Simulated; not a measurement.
Task: The mean radii <r> (bohr) of the occupied orbitals of an atom or ion are listed with their occupations. Calculated with a radial shooting solver on a logarithmic mesh with Libxc functionals: scalar-relativistic Kohn-Sham, PBE, spin-polarised, spherical densities, finite nucleus; Fermi nuclear charge, rms radius of each element as measured or else 0.836 A^(1/3) + 0.57 fm.

| orbital | occ. | <r> |
|---|---|---|
| 1s up | 1 | 0.01433 |
| 1s down | 1 | 0.01433 |
| 2s up | 1 | 0.06021 |
| 2s down | 1 | 0.06021 |
| 2p up | 3 | 0.05562 |
| 2p down | 3 | 0.05562 |
| 3s up | 1 | 0.1552 |
| 3s down | 1 | 0.1552 |
| 3p up | 3 | 0.1587 |
| 3p down | 3 | 0.1587 |
| 3d up | 5 | 0.1441 |
| 3d down | 5 | 0.1441 |
| 4s up | 1 | 0.3371 |
| 4s down | 1 | 0.3371 |
| 4p up | 3 | 0.3614 |
| 4p down | 3 | 0.3613 |
| 4d up | 5 | 0.3754 |
| 4d down | 5 | 0.3750 |
| 4f up | 7 | 0.3742 |
| 4f down | 7 | 0.3730 |
| 5s up | 1 | 0.6919 |
| 5p up | 3 | 0.7617 |
| 5p down | 3 | 0.7606 |
| 5d up | 5 | 0.8521 |

Name the element and its charge.

Result: Z = 89, actinium, charge +17: Ac17+ in [Kr] 4d10 4f14 5s(up 1, down 0) 5p6 5d5. The 1s radius gives Z: for a bare nucleus <r> = (2 gamma + 1)/(2Z) with gamma = sqrt(1 - (Z/c)^2), 0.01416 bohr for Z = 89, and screening makes it slightly larger (0.01433 here). The occupations add up to 72, and the charge is Z minus that.

The calculation behind this took 0.2 s on one thread (processor not recorded).
